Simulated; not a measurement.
Input file for `CB(F)[SiH3]`:

```yaml
crystal:
  periodic: [false, false, false]
  atoms:
    - {symbol: C, position_ang: [-0.194701, 1.062563, -1.173764]}
    - {symbol: B, position_ang: [0.436405, -0.202175, -0.521566]}
    - {symbol: F, position_ang: [1.334682, -0.902091, -1.212281]}
    - {symbol: Si, position_ang: [-0.009882, -0.900168, 1.348524]}
    - {symbol: H, position_ang: [-0.019202, 1.937917, -0.537561]}
    - {symbol: H, position_ang: [0.178556, 1.270785, -2.178593]}
    - {symbol: H, position_ang: [-1.285240, 0.955612, -1.212608]}
    - {symbol: H, position_ang: [-0.585386, -2.272219, 1.261925]}
    - {symbol: H, position_ang: [-0.994034, -0.026763, 2.045421]}
    - {symbol: H, position_ang: [1.222002, -0.974663, 2.183605]}
basis:
  gaussian: {orbitals: def2-TZVPP}
correlation: {method: ccsd_t}
output: {orbitals: {seedname: orbitals}}
```

```sh
$ dft run in.yaml --threads 2 --pin off --events-out ev --progress --plain
```

Output of the program, abridged:

```
Functional definition: HF
1283 factors; integrals over basis functions are off by at most 1.0e-3 eV
mean field evaluation 1: about -12365.6638 eV, gradient 3.4e1 eV
mean field evaluation 2: about -12365.8004 eV, gradient 3.4e1 eV
mean field evaluation 4: about -12368.7589 eV, gradient 3.9e0 eV
mean field evaluation 8: about -12368.8194 eV, gradient 2.4e-1 eV
mean field -12368.81971975 eV, -454.5457408139 hartree, gradient 6.2e-6 eV, S^2 0.000000; 0 other end points of the search recorded, 0 dependent functions left out
8 core orbitals not correlated: weight in the atoms' cores, before any rotation towards them, 1.000 or more for the frozen orbitals, at most 0.000 for the correlated occupied ones
reference -12368.81971975 eV, -454.5457408139 hartree; 12, 12 occupied and 199, 199 virtual orbitals, 1283 factors
second order -17.70151132 eV of doubles, -0.00000000 eV of singles
cycle   1  -18.39715458 eV  change   -7.0e-1 eV  update   9.6e-2
cycle   2  -18.85168377 eV  change   -4.5e-1 eV  update   3.0e-2
cycle   3  -18.96159659 eV  change   -1.1e-1 eV  update   1.7e-2
cycle   4  -18.95233797 eV  change    9.3e-3 eV  update   4.1e-3
cycle   5  -18.95014545 eV  change    2.2e-3 eV  update   1.7e-3
cycle   6  -18.95055950 eV  change   -4.1e-4 eV  update   5.0e-4
cycle   7  -18.95034691 eV  change    2.1e-4 eV  update   1.7e-4
cycle   8  -18.95031153 eV  change    3.5e-5 eV  update   5.4e-5
cycle   9  -18.95034529 eV  change   -3.4e-5 eV  update   1.9e-5
cycle  10  -18.95034725 eV  change   -2.0e-6 eV  update   6.4e-6
perturbative correction -0.62725256 eV, -0.0230511065 hartree
Total energy: -12388.39731957 eV, -455.2652043368 hartree
```

Hardware: 2 threads of a server CPU on a shared host. Wall time 2.4 min, peak host memory 3.3 GiB.

Correlation energy per correlated electron: -0.816 eV. T1 diagnostic: 0.0131.
